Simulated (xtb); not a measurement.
C₂H₅Si, charge +1, singlet, geometry from GFN2-xTB (a state made from the parent by changing its charge); GFN2-xTB (xtb).

The xtb input:
```
$ xtb mol.xyz --gfn 2 --chrg 1 --hess --json

# file mol.xyz
8

C      1.81682195    -0.10454548     0.18698269
Si     0.09157273    -0.00740598     0.00564795
C     -1.75334357     0.10492097    -0.17445794
H      2.28077069    -0.81557719     0.85973539
H      2.48707962     0.52866294    -0.38161051
H     -2.06899649     1.14429443    -0.33153157
H     -2.10498145    -0.49009214    -1.02813856
H     -2.25676100    -0.26585735     0.72732560
```

What the program printed (banner, timings and long lists left out):

```
   ID    Z sym.   atoms
    1    6 C      1, 3
    2   14 Si     2
    3    1 H      4-8

           -------------------------------------------------
          |                Calculation Setup                |
           -------------------------------------------------

           -------------------------------------------------
          |                 G F N 2 - x T B                 |
           -------------------------------------------------

          ...................................................
          :                      SETUP                      :
          :.................................................:
          :  # basis functions                  23          :
          :  # atomic orbitals                  22          :
          :  # shells                           12          :
          :  # electrons                        16          :
          :  max. iterations                   250          :
          :  Hamiltonian                  GFN2-xTB          :
          :  restarted?                      false          :
          :  GBSA solvation                  false          :
          :  PC potential                    false          :
          :  electronic temp.          300.0000000     K    :
          :  accuracy                    1.0000000          :
          :  -> integral cutoff          0.2500000E+02      :
          :  -> integral neglect         0.1000000E-07      :
          :  -> SCF convergence          0.1000000E-05 Eh   :
          :  -> wf. convergence          0.1000000E-03 e    :
          :  Broyden damping             0.4000000          :
          :  net charge                          1          :
          :  unpaired electrons                  0          :
          ...................................................

 iter      E             dE          RMSdq      gap      omega  full diag
   1     -8.0440554 -0.804406E+01  0.150E+01    3.31       0.0  T
   2     -7.9580808  0.859746E-01  0.152E+01    1.42       1.0  T
   3     -8.1711946 -0.213114E+00  0.113E+01    2.74       1.0  T
   4     -7.9459783  0.225216E+00  0.831E+00    1.78       1.0  T
   5     -8.1775689 -0.231591E+00  0.294E+00    2.91       1.0  T
   6     -8.1863893 -0.882033E-02  0.177E+00    2.81       1.0  T
   7     -8.1843878  0.200143E-02  0.115E+00    2.88       1.0  T
   8     -8.1875706 -0.318276E-02  0.665E-01    2.80       1.0  T
   9     -8.1894627 -0.189206E-02  0.155E-01    2.70       1.0  T
  10     -8.1895711 -0.108444E-03  0.659E-02    2.68       1.0  T
  11     -8.1895929 -0.217687E-04  0.103E-02    2.66       3.4  T
  12     -8.1895935 -0.612700E-06  0.132E-03    2.66      26.9  T
  13     -8.1895935 -0.795987E-09  0.839E-04    2.66      42.1  T
  14     -8.1895935  0.333154E-09  0.538E-04    2.66      65.8  T

   *** convergence criteria satisfied after 14 iterations ***

         :::::::::::::::::::::::::::::::::::::::::::::::::::::
         ::                     SUMMARY                     ::
         :::::::::::::::::::::::::::::::::::::::::::::::::::::
         :: total energy              -8.053371603924 Eh    ::
         :: gradient norm              0.000052039227 Eh/a0 ::
         :: HOMO-LUMO gap              2.664645669675 eV    ::
         ::.................................................::
         :: SCC energy                -8.189593147768 Eh    ::
         :: -> isotropic ES            0.102431155044 Eh    ::
         :: -> anisotropic ES         -0.024550316598 Eh    ::
         :: -> anisotropic XC         -0.030794616325 Eh    ::
         :: -> dispersion             -0.002522980191 Eh    ::
         :: repulsion energy           0.136221543845 Eh    ::
         :: add. restraining           0.000000000000 Eh    ::
         :: total charge               1.000000000000 e     ::
         :::::::::::::::::::::::::::::::::::::::::::::::::::::

           -------------------------------------------------
          |                Numerical Hessian                |
           -------------------------------------------------
step length          :   0.00500
SCC accuracy         :   0.30000
Hessian scale factor :   1.00000
frozen atoms in %    :   0.00000    0
RMS gradient         :   0.00005
estimated CPU  time      0.00 min

writing file <hessian>.

 projected vibrational frequencies (cm⁻¹)
eigval :       -0.00    -0.00    -0.00    -0.00     0.00     0.00
eigval :        9.86   181.71   233.42   379.93   718.15   743.56
eigval :      823.61   823.81  1173.06  1311.32  1317.29  1346.73
eigval :     1347.37  2932.55  2942.73  2945.48  3008.05  3041.14
           -------------------------------------------------
          |                Property Printout                |
           -------------------------------------------------

    * Orbital Energies and Occupations

         #    Occupation            Energy/Eh            Energy/eV
      -------------------------------------------------------------
         1        2.0000           -0.9092458             -24.7418
         2        2.0000           -0.7774587             -21.1557
         3        2.0000           -0.7128652             -19.3981
         4        2.0000           -0.6791675             -18.4811
         5        2.0000           -0.6789984             -18.4765
         6        2.0000           -0.6424797             -17.4828
         7        2.0000           -0.6397944             -17.4097
         8        2.0000           -0.5522379             -15.0272 (HOMO)
         9                         -0.4543182             -12.3626 (LUMO)
        10                         -0.4286500             -11.6642
        11                         -0.4205363             -11.4434
        12                         -0.2592401              -7.0543
        13                         -0.2579597              -7.0194
        14                         -0.1892083              -5.1486
        15                         -0.1550294              -4.2186
[...]
                             7 H    0.905
     4   1 H    0.965 --     1 C    0.872
     5   1 H    0.966 --     1 C    0.872
     6   1 H    0.975 --     3 C    0.908
     7   1 H    0.974 --     3 C    0.905
     8   1 H    0.975 --     3 C    0.909
 ---------------------------------------------------------------------------

Topologies differ in total number of bonds
Writing topology from bond orders to xtbtopo.mol

molecular dipole:
                 x           y           z       tot (Debye)
 q only:       -0.300       0.013      -0.036
   full:       -0.969       0.049      -0.110       2.481
molecular quadrupole (traceless):
                xx          xy          yy          xz          yz          zz
 q only:        9.748      -0.796      -4.859       1.436      -0.913      -4.889
  q+dip:       11.808      -0.927      -5.844       1.692      -1.613      -5.963
   full:        5.976      -0.344      -2.841       0.739      -2.281      -3.135

           -------------------------------------------------
          |               Frequency Printout                |
           -------------------------------------------------
 projected vibrational frequencies (cm⁻¹)
eigval :       -0.00    -0.00    -0.00    -0.00     0.00     0.00
eigval :        9.86   181.71   233.42   379.93   718.15   743.56
Molecule has no symmetry elements
It seems to be the C1 point group
eigval :      823.61   823.81  1173.06  1311.32  1317.29  1346.73
eigval :     1347.37  2932.55  2942.73  2945.48  3008.05  3041.14
 reduced masses (amu)
   1:  7.92   2: 13.18   3: 14.69   4: 15.84   5: 14.59   6:  9.80   7:  1.04   8: 17.43
   9: 15.70  10:  3.29  11:  3.30  12: 11.12  13:  4.47  14:  3.83  15: 10.36  16:  8.98
  17:  3.93  18:  1.57  19:  1.56  20:  1.74  21:  1.77  22:  1.69  23:  1.52  24:  2.12
 IR intensities (km·mol⁻¹)
   1:  8.24   2: 11.24   3:  9.62   4:  6.68   5: 15.76   6:  4.95   7:  0.07   8: 45.27
   9:  6.33  10: 44.22  11: 20.63  12: 13.36  13: 98.26  14: 57.22  15: 12.75  16:143.73
  17:  3.52  18: 22.09  19: 22.98  20: 22.84  21: 21.10  22: 23.99  23: 78.28  24: 45.73
 Raman intensities (Ä⁴*amu⁻¹)
   1:  0.00   2:  0.00   3:  0.00   4:  0.00   5:  0.00   6:  0.00   7:  0.00   8:  0.00
   9:  0.00  10:  0.00  11:  0.00  12:  0.00  13:  0.00  14:  0.00  15:  0.00  16:  0.00
  17:  0.00  18:  0.00  19:  0.00  20:  0.00  21:  0.00  22:  0.00  23:  0.00  24:  0.00
 output can be read by thermo (or use thermo option).
 writing <g98.out> molden fake output.
 recommended (thermochemical) frequency scaling factor: 1.0
           -------------------------------------------------
          |             Thermodynamic Functions             |
           -------------------------------------------------

c1  symmetry found (for desy threshold:  0.10E+00) used in thermo

          ...................................................
          :                      SETUP                      :
          :.................................................:
          :  # frequencies                          18      :
          :  # imaginary freq.                       0      :
          :  linear?                             false      :
          :  only rotor calc.                    false      :
          :  symmetry                               c1      :
          :  rotational number                       1      :
          :  scaling factor                  1.0000000      :
          :  rotor cutoff                   50.0000000 cm⁻¹ :
          :  imag. cutoff                  -20.0000000 cm⁻¹ :
          :.................................................:

    mode    ω/cm⁻¹     T·S(HO)/kcal·mol⁻¹    T·S(FR)/kcal·mol⁻¹   T·S(vib)
   ------------------------------------------------------------------------
       1      9.86    -2.39709 (  0.15%)    -1.53071 ( 99.85%)    -1.53201
       2    181.71    -0.68896 ( 99.43%)    -0.67391 (  0.57%)    -0.68887
       3    233.42    -0.55232 ( 99.79%)    -0.59980 (  0.21%)    -0.55242
   ------------------------------------------------------------------------

   temp. (K)  partition function   enthalpy   heat capacity  entropy
                                   cal/mol     cal/K/mol   cal/K/mol   J/K/mol
 298.15  VIB   72.3                 1729.043      9.684     11.406
         ROT  0.179E+05              888.752      2.981     22.440
         INT  0.129E+07             2617.796     12.665     33.846
         TR   0.418E+27             1481.254      4.968     38.033
         TOT                        4099.0497    17.6328    71.8788   300.7409

       T/K    H(0)-H(T)+PV         H(T)/Eh          T*S/Eh         G(T)/Eh
   ------------------------------------------------------------------------
    298.15    0.653225E-02    0.641238E-01    0.341519E-01    0.299718E-01
   ------------------------------------------------------------------------

         :::::::::::::::::::::::::::::::::::::::::::::::::::::
         ::                  THERMODYNAMIC                  ::
         :::::::::::::::::::::::::::::::::::::::::::::::::::::
         :: total free energy          -8.023399756937 Eh   ::
         ::.................................................::
         :: total energy               -8.053371605390 Eh   ::
         :: zero point energy           0.057591529076 Eh   ::
         :: G(RRHO) w/o ZPVE           -0.027619680623 Eh   ::
         :: G(RRHO) contrib.            0.029971848453 Eh   ::
         :::::::::::::::::::::::::::::::::::::::::::::::::::::

           -------------------------------------------------
          | TOTAL ENERGY               -8.053371605390 Eh   |
          | TOTAL ENTHALPY             -7.989247824789 Eh   |
          | TOTAL FREE ENERGY          -8.023399756937 Eh   |
          | GRADIENT NORM               0.000051470001 Eh/α |
          | HOMO-LUMO GAP               2.664532494265 eV   |
           -------------------------------------------------

normal termination of xtb
```
